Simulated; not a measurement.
Nb2+, 39 electrons, occupied as [Ar] 3d10 4s2 4p5 4d3 4f1 (not the ground configuration). Method: Dirac Kohn-Sham, PBE, spin-unpolarised, spherical densities, finite nucleus; open shells fill j = l - 1/2 first; Fermi nuclear charge, rms radius 4.324 fm; computed with a radial shooting solver on a logarithmic mesh with Libxc functionals.

Unscreened Slater integrals over Kohn-Sham orbitals (cm^-1). Large and small components are both included. Empty in this configuration: 4d5/2.

\begin{tabular}{lr}
integral & value \\ \hline
F0(4f5/2,4f5/2) & 38134 \\
F2(4f5/2,4f5/2) & 19563 \\
F4(4f5/2,4f5/2) & 12667 \\
F0(4f5/2,4d3/2) & 49475 \\
F2(4f5/2,4d3/2) & 11710 \\
G1(4f5/2,4d3/2) & 8837.9 \\
G3(4f5/2,4d3/2) & 5086.5 \\
F0(4f5/2,4p3/2) & 50117 \\
F2(4f5/2,4p3/2) & 8130.7 \\
G2(4f5/2,4p3/2) & 3153.9 \\
G4(4f5/2,4p3/2) & 2050.3 \\
F0(4f5/2,4p1/2) & 50146 \\
G2(4f5/2,4p1/2) & 2987.1 \\
F0(4f5/2,4d5/2) & 49453 \\
F2(4f5/2,4d5/2) & 11808 \\
F4(4f5/2,4d5/2) & 5571.2 \\
G1(4f5/2,4d5/2) & 8963.6 \\
G3(4f5/2,4d5/2) & 5160.0 \\
G5(4f5/2,4d5/2) & 3533.5 \\
F0(4d3/2,4d3/2) & 117570 \\
F2(4d3/2,4d3/2) & 59534 \\
F0(4d3/2,4p3/2) & 132480 \\
F2(4d3/2,4p3/2) & 65246 \\
G1(4d3/2,4p3/2) & 81204 \\
G3(4d3/2,4p3/2) & 49651 \\
F0(4d3/2,4p1/2) & 133470 \\
G1(4d3/2,4p1/2) & 80400 \\
F0(4d3/2,4d5/2) & 117160 \\
F2(4d3/2,4d5/2) & 59325 \\
G2(4d3/2,4d5/2) & 59308 \\
G4(4d3/2,4d5/2) & 38900 \\
F0(4p3/2,4p3/2) & 155180 \\
F2(4p3/2,4p3/2) & 81876 \\
F0(4p3/2,4p1/2) & 156850 \\
G2(4p3/2,4p1/2) & 82613 \\
F0(4p3/2,4d5/2) & 131870 \\
F2(4p3/2,4d5/2) & 64769 \\
G1(4p3/2,4d5/2) & 80412 \\
G3(4p3/2,4d5/2) & 49160 \\
F0(4p1/2,4p1/2) & 158600 \\
F0(4p1/2,4d5/2) & 132850 \\
G3(4p1/2,4d5/2) & 48595 \\
F0(4d5/2,4d5/2) & 116750 \\
F2(4d5/2,4d5/2) & 59124 \\
F4(4d5/2,4d5/2) & 38778 \\
\end{tabular}

Timing: the calculation behind this took 0.13 s of wall time on one thread (processor not recorded).
